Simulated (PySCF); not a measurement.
This PySCF input asks for the NMR shieldings of `InChI=1S/C4H11BO2Si/c1-7-3-4(2-6)8-5-7/h2,4H,3,5,8H2,1H3/t4-/m0/s1`; the geometry comes from GFN2-xTB.

```python
import basis_set_exchange as bse
import numpy as np
from pyscf import gto, dft
from pyscf.prop import nmr

atoms = """
C    -2.371547   -0.615165   -0.097539
O    -1.103071   -0.021611   -0.291282
B    -0.908378    1.371939    0.561655
Si    1.045266    1.576266    0.410997
C     1.296084   -0.257026   -0.301876
C     2.393317   -0.845618    0.455617
O     2.279931   -1.553951    1.430946
C    -0.028477   -0.940799   -0.056243
H    -3.123198    0.146234   -0.296861
H    -2.498291   -1.448926   -0.793529
H    -2.489829   -0.977365    0.928692
H    -1.300257    1.154252    1.666892
H    -1.592818    2.152859   -0.014004
H     1.758802    2.396196   -0.589846
H     1.932560    1.680487    1.582120
H     1.533534   -0.176242   -1.358928
H     3.393483   -0.535653    0.096230
H    -0.175039   -1.801197   -0.722675
H    -0.051876   -1.295430    0.982739
"""
names = dict.fromkeys(["C", "O", "B", "Si", "H"], "pcSseg-1")
basis = {el: gto.basis.parse(bse.get_basis(n, elements=[el], fmt="nwchem")) for el, n in names.items()}
mol = gto.M(atom=atoms, basis=basis, charge=0, verbose=0)
mf = dft.RKS(mol, xc="PBE0")
mf.grids.level = 2
mf.grids.alignment = dft.numint.BLKSIZE   # the property module wants whole blocks of grid points
mf.conv_tol = 1e-9
mf.kernel()

calc = nmr.RKS(mf)   # GIAO
C = mf.mo_coeff
Co = C[:, mf.mo_occ > 0]
resp = mf.gen_response(singlet=True, hermi=2)
def vind(x):   # induced exchange potential for any number of trial vectors
    d = np.einsum("pi,xij,qj->xpq", C, 2 * x.reshape(-1, C.shape[1], Co.shape[1]), Co, optimize=True)
    return np.einsum("xpq,pi,qj->xij", resp(d - d.transpose(0, 2, 1)), C, Co, optimize=True).ravel()
mo1, _ = nmr.rhf.solve_mo1(calc, with_cphf=vind)
sigma = calc.kernel(mo1)
for i, s in enumerate(sigma):   # ppm
    w = np.linalg.eigvalsh((s + s.T) / 2)
    print("%2d %-2s iso %8.1f  s11 %8.1f  s22 %8.1f  s33 %8.1f" % (i, mol.atom_pure_symbol(i), w.mean(), *w))
```

Q: What does it print?

A: 
```
 0 C  iso    120.4  s11     85.8  s22     90.5  s33    184.8
 1 O  iso    303.2  s11    224.9  s22    325.9  s33    358.8
 2 B  iso    105.1  s11     70.8  s22     83.9  s33    160.6
 3 Si iso    399.9  s11    363.4  s22    387.1  s33    449.1
 4 C  iso    137.9  s11     94.3  s22    142.2  s33    177.3
 5 C  iso    -11.2  s11   -113.1  s22    -20.5  s33     99.9
 6 O  iso   -263.3  s11   -798.3  s22   -379.3  s33    387.8
 7 C  iso    105.6  s11     57.5  s22     89.4  s33    169.8
 8 H  iso     27.5  s11     23.2  s22     25.2  s33     34.1
 9 H  iso     28.1  s11     23.9  s22     25.2  s33     35.1
10 H  iso     28.2  s11     25.2  s22     25.5  s33     34.1
11 H  iso     28.5  s11     24.1  s22     28.2  s33     33.1
12 H  iso     28.2  s11     24.6  s22     27.2  s33     32.7
13 H  iso     27.5  s11     24.0  s22     25.3  s33     33.2
14 H  iso     27.9  s11     24.7  s22     26.1  s33     32.8
15 H  iso     28.6  s11     24.2  s22     28.0  s33     33.7
16 H  iso     21.8  s11     19.6  s22     19.9  s33     26.0
17 H  iso     27.7  s11     23.0  s22     28.1  s33     32.1
18 H  iso     27.2  s11     22.1  s22     27.0  s33     32.5
```

These numbers come from an equivalent density-fitted implementation of the same equations, which agrees with the script to about 0.01 ppm for H and up to a few tenths of a ppm for heavy atoms, so last digits may differ.

Size and cost of the density-fitted run: 198 basis functions, 38 s wall time on 1 thread of an Arm Neoverse V1, shared host; peak memory 0.88 GiB.
